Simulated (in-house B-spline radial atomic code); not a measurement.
The outermost shell (largest non-relativistic mean radius) with and without relativity; Dirac values are averaged over j. Computed with an all-electron radial atomic-structure program (B-spline basis): non-relativistic Hartree-Fock and Dirac-Hartree-Fock, averages of the configuration (point nuclei without relativity, finite nuclei with it).

| ion | configuration | outermost shell | radius non-relativistic (bohr) | radius Dirac (bohr) | radius change (%) | level non-relativistic (eV) | level Dirac (eV) | spin-orbit splitting (eV) |
| --- | --- | --- | --- | --- | --- | --- | --- | --- |
| Mn5+ | [Ar] 3d2 | 3d | 0.90191 | 0.90447 | 0.28385 | -94.900 | -94.487 | 0.16223 |
| Sn5+ | [Kr] 4d9 | 4d | 1.0286 | 1.0341 | 0.53727 | -97.703 | -96.643 | 1.1997 |
| Hf5+ | [Xe] 4f13 | ? | ? | ? | ? | ? | ? | ? |
| Ra5+ | [Xe] 4f14 5d10 6s2 6p3 | 6p | 1.9627 | 1.8904 | -3.6809 | -64.888 | -66.927 | 7.3803 |
| Pa5+ | [Xe] 4f14 5d10 6s2 6p6 | ? | ? | ? | ? | ? | ? | ? |
| Am5+ | [Rn] 5f4 | 6p | 1.6648 | 1.5809 | -5.0444 | -79.477 | -83.799 | 14.132 |

Fill in the row of Hf5+.

outermost shell: 5p; radius non-relativistic (bohr): 1.311; radius Dirac (bohr): 1.2679; radius change (%): -3.2883; level non-relativistic (eV): -98.980; level Dirac (eV): -102.21; spin-orbit splitting (eV): 9.2957.

Fill in the row of Pa5+.

outermost shell: 6p; radius non-relativistic (bohr): 1.7791; radius Dirac (bohr): 1.7119; radius change (%): -3.7821; level non-relativistic (eV): -74.054; level Dirac (eV): -76.552; spin-orbit splitting (eV): 10.594.

Which member changes most?

Americium (Am5+): its 6p shell contracts by 5.0 %.

Timing: 12 timed runs behind this took 0.04 to 1.8 s of wall time each (median 0.66 s), on one thread (processor not recorded).
